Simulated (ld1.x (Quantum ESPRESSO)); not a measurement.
**Am TM: all-electron and pseudo phase curves**

americium (Am), norm-conserving Troullier–Martins (Kleinman–Bylander form), made with ld1.x (Quantum ESPRESSO) 7.5 (LDA (PZ), scalar-relativistic). Core [Rn] 5f6, reference 6d1 7s1.75 7p0.25. Waves: 7s (bound): rc 3.40 bohr; 7p (bound): rc 4.20 bohr; 6d (bound): rc 3.20 bohr; 6f channel at 0.45 Ry: rc 3.80 bohr. Local part: all-electron potential smoothed inside 3.80 bohr (lloc = -1). Core correction: a·sin(br)/r model core inside 2.85 bohr.

The phase is arctan(r·u′/u) with u = r·R(r), unwrapped; energies in Ry, scanned from -2 to 5 Ry. A pole is an energy at which the radial function vanishes at the test radius. The pseudo phase is shifted by a multiple of π to meet the all-electron one at the reference energy, and phase errors are pseudo minus all-electron; the curves can meet again beyond the range given. Levels narrower than the energy grid can be missing from the lists of poles.

Task: For each channel, where are the poles, and over which energies does the pseudopotential scatter like the atom?

Result:

| channel | radius (bohr) | reference energy (Ry) | poles, all-electron | poles, pseudo | unbroken range about the reference energy with phases within 0.05 rad | phase error 1 Ry above the reference energy (rad) |
| --- | --- | --- | --- | --- | --- | --- |
| s | 4.55 | -0.36 | 0.02, 2.82 | 0.01, 0.92, 2.99 | below 0.5 | -0.195 |
| p | 4.55 | -0.10 | -1.89, 0.77, 3.89 | 0.58, 1.53, 4.39 | -1.9 to 0.5 | -0.397 |
| d | 4.55 | -0.19 | -0.04, 2.05 | -0.04, 2.15 | below 0.7 | +0.143 |
| f | 4.55 | 0.45 | -0.47, 1.46, 4.06 | 1.42, 4.92 | -0.4 to 2.4 | -0.013 |

Phases in the p channel:

| E (Ry) | all-electron | pseudo |
| --- | --- | --- |
| -2.00 | 1.387 | -1.740 |
| -1.52 | -1.765 | -1.771 |
| -1.04 | -1.822 | -1.826 |
| -0.56 | -1.964 | -1.969 |
| -0.08 | -3.075 | -3.076 |
| 0.40 | -4.553 | -4.590 |
| 0.88 | -4.742 | -5.070 |
| 1.36 | -4.862 | -7.798 |
| 1.84 | -5.134 | -7.926 |
| 2.32 | -7.167 | -8.069 |
| 2.80 | -7.681 | -9.135 |
| 3.28 | -7.788 | -10.767 |
| 3.76 | -7.842 | -10.918 |
| 4.24 | -7.884 | -10.980 |
| 4.72 | -7.929 | -11.027 |

The run behind this needed 5 s of wall time on one thread (processor not recorded).
